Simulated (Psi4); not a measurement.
Here is a job for Psi4.
```
memory 2 GB

molecule {
1 1
Si    0.02827197   -0.01451001   -1.08088866
Cl    0.00281004   -0.02325395    0.89612254
}

set {
  basis 6-31g*
}

optimize('b3lyp')
print_variables()
```

Question: What does this run give for the number of basis functions, nuclear repulsion energy, total energy at the end of the optimisation?

Answer: 
```json
{
  "number_of_basis_functions": "38",
  "nuclear_repulsion_energy": "63.6124 Eh",
  "total_energy_at_the_end_of_the_optimisation": "-749.386241 Ha"
}
```
